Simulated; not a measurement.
`C[NH][Al]([OH])[F]` + NH₃ → `[NH2][Al]([OH])[F]` + CH₃NH₂  (ligand exchange at the Al–N bond)

Gas-phase electronic energies from the program, PBE0-D4/def2-TZVP geometries. CCSD(T)/CBS is the MP2 limit (def2-TZVPP, def2-QZVPP) plus CCSD(T) − MP2 in def2-TZVPP, frozen cores. This one scheme is used for every species. DFT in def2-TZVPP. B3LYP here is the variant with VWN-RPA as its local correlation; programs differ in this. Each species was taken in one conformer, which may not be the lowest.

```csv
level,ΔE (kJ/mol),difference from CCSD(T)/CBS
B3LYP-D4,3.8,1.3
ωB97M-V,2.4,-0.1
B2PLYP,1.9,-0.6
MP2/def2-TZVPP,4.2,1.7
CCSD/def2-TZVPP,2.5,0.0
MP2/def2-QZVPP,3.4,0.9
SCS-MP2/def2-QZVPP,2.5,0.0
HF/CBS(def2),-3.3,-5.8
MP2/CBS(def2),3.2,0.7
CCSD/CBS(def2),1.5,-1.0
CCSD(T)/CBS,2.5,0
```

Largest T1 diagnostic among the species: 0.012.

In def2-TZVPP, CCSD(T) changes the Hartree–Fock value by +6.4 kJ/mol (the triples alone add +1.1 kJ/mol) and MP2 changes it by +7.0 kJ/mol. The D4 term adds +3.3 kJ/mol with B3LYP and +2.0 kJ/mol with PBE0; it sums over pairs of atoms, weighted by their polarisabilities, and B3LYP, whose exchange is more repulsive, gets the larger term.

CCSD(T)/CBS has its own doubt, a few kJ/mol and more with outer-core shells, so smaller differences from it don't rank the levels.

Wall-clock times of runs on species here (4 to 10 atoms): PBE0-D4/def2-TZVPP single point (4 runs), 0.46 to 3.4 s each on 2 to 4 threads; PBE0-D4/def2-TZVP vibrational analysis (3 runs), 7.5 s to 2.7 min each on 2 threads. They ran on AMD EPYC 7R13 or Intel Xeon Platinum 8259CL (where recorded). Some hosts were shared, so the times are rough. The program was a development build.
